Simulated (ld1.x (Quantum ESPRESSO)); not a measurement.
Logarithmic derivatives: Si (Z = 14), PAW

```
Element                 : Si (Z = 14)
Generator               : ld1.x (Quantum ESPRESSO) 7.5
Type                    : PAW
Functional              : PBE
Relativity              : non-relativistic
Frozen core             : [He]
Valence charge          : 12
Reference configuration : 2s2 2p6 3s2 3p1.75 (charge +0.25)
Partial waves           : 2s (bound): rcut 0.85, rcutus 1.15 bohr; 3s (bound): rcut 0.85, rcutus 1.15 bohr; 2p (bound): rcut 0.90, rcutus 1.05 bohr; 3p (bound): rcut 0.90, rcutus 1.05 bohr; 3d channel at 0.15 Ry: rcut 0.95, rcutus 1.25 bohr
Local potential         : all-electron potential smoothed inside 1.05 bohr (lloc = -1)
Core correction         : Bessel-smoothed model core inside 0.70 bohr
Augmentation charge     : PSQ, inside the norm-conserving radii
```

The phase is arctan(r·u′/u) with u = r·R(r), unwrapped; energies in Ry, scanned from -12 to 5 Ry. A pole is an energy at which the radial function vanishes at the test radius. The pseudo phase is shifted by a multiple of π to meet the all-electron one at the reference energy, and phase errors are pseudo minus all-electron; the curves can meet again beyond the range given. Levels narrower than the energy grid can be missing from the lists of poles.

| channel | radius (bohr) | reference energy (Ry) | poles, all-electron | poles, pseudo | unbroken range about the reference energy with phases within 0.05 rad | phase error 1 Ry above the reference energy (rad) |
| --- | --- | --- | --- | --- | --- | --- |
| s | 1.36 | -0.93 | -10.08 | -10.08 | the whole range | -0.001 |
| p | 1.36 | -0.43 | -6.88 | -6.88 | the whole range | -0.000 |
| d | 1.36 | 0.15 | none | none | the whole range | +0.000 |

Phases in the s channel:

```csv
E (Ry),all-electron,pseudo
-12.00,1.253,1.252
-11.76,1.231,1.230
-11.52,1.200,1.198
-11.28,1.149,1.147
-11.04,1.047,1.045
-10.80,0.757,0.753
-10.56,-0.525,-0.528
-10.32,-1.376,-1.376
-10.08,-1.571,-1.571
-9.84,-1.651,-1.652
-9.60,-1.695,-1.696
-9.36,-1.724,-1.725
-9.12,-1.745,-1.746
-8.88,-1.761,-1.762
-8.64,-1.774,-1.775
-8.40,-1.786,-1.787
-8.16,-1.796,-1.798
-7.92,-1.806,-1.807
-7.68,-1.815,-1.816
-7.44,-1.824,-1.825
-7.20,-1.832,-1.833
-6.96,-1.841,-1.842
-6.72,-1.849,-1.850
-6.48,-1.857,-1.858
-6.24,-1.866,-1.867
-6.00,-1.875,-1.876
-5.76,-1.884,-1.885
-5.52,-1.893,-1.894
-5.28,-1.903,-1.904
-5.04,-1.913,-1.915
-4.80,-1.924,-1.925
-4.56,-1.936,-1.937
-4.32,-1.948,-1.949
-4.08,-1.962,-1.962
-3.84,-1.976,-1.977
-3.60,-1.991,-1.992
-3.36,-2.007,-2.008
-3.12,-2.026,-2.026
-2.88,-2.045,-2.046
-2.64,-2.067,-2.067
-2.40,-2.091,-2.091
-2.16,-2.117,-2.117
-1.92,-2.146,-2.147
-1.68,-2.179,-2.180
-1.44,-2.217,-2.217
-1.20,-2.259,-2.259
-0.96,-2.307,-2.307
-0.72,-2.362,-2.363
-0.48,-2.426,-2.426
-0.24,-2.500,-2.501
0.00,-2.585,-2.586
0.24,-2.683,-2.686
0.48,-2.795,-2.799
0.72,-2.921,-2.927
0.96,-3.059,-3.067
1.20,-3.204,-3.216
1.44,-3.352,-3.368
1.68,-3.497,-3.515
1.92,-3.632,-3.652
2.16,-3.754,-3.777
2.40,-3.863,-3.887
2.64,-3.958,-3.983
2.88,-4.040,-4.065
3.12,-4.111,-4.137
3.36,-4.173,-4.199
3.60,-4.226,-4.253
3.84,-4.273,-4.300
4.08,-4.314,-4.341
4.32,-4.351,-4.377
4.56,-4.383,-4.410
4.80,-4.412,-4.439
```

The calculation behind this took 1.4 s of wall time on one thread (processor not recorded).
